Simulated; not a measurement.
A set of 12 reactions (ligand exchange), with CCSD(T)/CBS values in kJ/mol:

| reaction | ΔE |
| --- | --- |
| `[BH2][SbH][SiH3]` + `CC(O)[SeH]` → `B[Se]C(C)O` + `[SiH3][SbH2]` | -93.2 |
| `[CH3][AlH][GeH2][CH3]` + `[SiH3]S` → `[CH3][AlH][S][SiH3]` + `[CH3][GeH3]` | -109.3 |
| `F[SiH](Cl)[S][GeH3]` + HCl → `F[SiH](Cl)Cl` + `[SH][GeH3]` | -26.6 |
| `O[Si]Br` + HBr → `Br[Si]Br` + H₂O | 14.7 |
| `[Cl][InH][I]` + H₂Se → `[Cl][InH][SeH]` + HI | 33.7 |
| `[OH][Ge]([OH])([SiH3])[GeH3]` + `[NH2][GaH][OH]` → `[NH2][GaH][O][SiH3]` + `[OH][GeH]([OH])[GeH3]` | -88.1 |
| `[CH3][AlH][SiH2]S` + `C[SeH]` → `C[Se][SiH2]S` + `[CH3][AlH2]` | -65.6 |
| `O[SiH2]S[SiH3]` + `[CH3][In]([OH])[F]` → `[CH3][In]([F])[O][SiH3]` + `O[SiH2]S` | -45.1 |
| `COB(F)[SiH2]F` + `NC[SiH3]` → `F[SiH2]NC[SiH3]` + `COBF` | -101.1 |
| `O=[CH][GaH2]` + `[AsH3]` → `[GaH2][AsH2]` + `C=O` | -88.4 |
| `B/C(C)=C(/B)Cl` + `C[SiH2][SiH2]S` → `BS[SiH2][SiH2]C` + `B/C(C)=C/Cl` | -87.3 |
| `C[CH2][AlH][AlH2]` + H₂Te → `C[CH2][AlH][TeH]` + `[AlH3]` | -132.3 |

Isolated molecules relaxed with PBE0-D4/def2-TZVP; ΔE leaves out vibrations. CCSD(T)/CBS adds triple-zeta CCSD(T) − MP2 to the extrapolated MP2 energy (def2 sets, frozen cores). This one scheme is used for every species. Double bonds are as drawn, so ΔE can hold a change between cis and trans. DFT in def2-TZVPP. B3LYP here is the variant with VWN-RPA as its local correlation; programs differ in this. Elements past krypton have def2 core potentials. For As, Br, Ga, Ge, I, In, Sb, Se, Te outer-core shells are correlated without core-valence functions, which leaves a few kJ/mol of doubt a bond. Scalar relativity is left out up to krypton. One conformer a species, not always the lowest. Close contacts that the SMILES don't draw, and that count in the energies: Cl···B 2.23 Å in `B/C(C)=C(/B)Cl`.

(1) Give the mean, mean absolute and largest difference (level minus CCSD(T)/CBS, kJ/mol) for: PBE0-D4, B3LYP-D4, ωB97X-V, B2PLYP, PBE, r2SCAN, PBE0, B3LYP, HF/def2-TZVPP, MP2/def2-TZVPP, CCSD/def2-TZVPP, HF/def2-QZVPP, HF/CBS(def2), MP2/CBS(def2). (Estimate.)

The largest T1 diagnostic in the set is 0.017, for `O=[CH][GaH2]` (customary mark 0.02).

CCSD(T)/CBS is a level of theory with its own doubt, and the functionals carry their triple-zeta basis error, so these figures describe this set and don't rank the functionals.

Results:

(1) The program gave:
| level | mean | mean absolute | largest |
| --- | --- | --- | --- |
| PBE0-D4 | 4.6 | 6.6 | 12.9 |
| B3LYP-D4 | 1.3 | 3.2 | -6.3 |
| ωB97X-V | 2.6 | 3.8 | 11.0 |
| B2PLYP | -0.5 | 3.7 | -8.5 |
| PBE | 8.2 | 12.1 | 22.3 |
| r2SCAN | 1.8 | 4.7 | -9.4 |
| PBE0 | 4.9 | 7.4 | 13.5 |
| B3LYP | 1.9 | 6.9 | -13.3 |
| HF/def2-TZVPP | -5.9 | 11.5 | -35.6 |
| MP2/def2-TZVPP | -3.9 | 4.8 | -11.1 |
| CCSD/def2-TZVPP | 0.3 | 4.7 | 10.4 |
| HF/def2-QZVPP | -6.1 | 12.2 | -38.2 |
| HF/CBS(def2) | -6.1 | 12.3 | -38.6 |
| MP2/CBS(def2) | -4.6 | 6.3 | -18.3 |

Wall times of runs on species here (2 to 14 atoms): PBE0-D4/def2-TZVPP single point (48 runs), 0.2 to 9.6 s each on 2 to 4 threads, plus one NVIDIA H100 GPU for one of the runs; CCSD(T)/def2-QZVPP single point (11 runs), 0.95 s to 6.2 min each on 2 threads, plus one NVIDIA H100 GPU for one of the runs; PBE0-D4/def2-TZVP relaxation (48 runs), 0.65 s to 4 min each on 2 to 4 threads, plus one NVIDIA H100 GPU for 3 of the runs; PBE0-D4/def2-TZVP vibrational analysis (33 runs), 0.8 s to 4.2 min each on 2 to 4 threads, plus one NVIDIA H100 GPU for one of the runs. They ran on various AMD EPYC, Arm Neoverse and Intel Xeon processors (where recorded). Some hosts and some GPUs were shared, so the times are rough. The program was a development build.
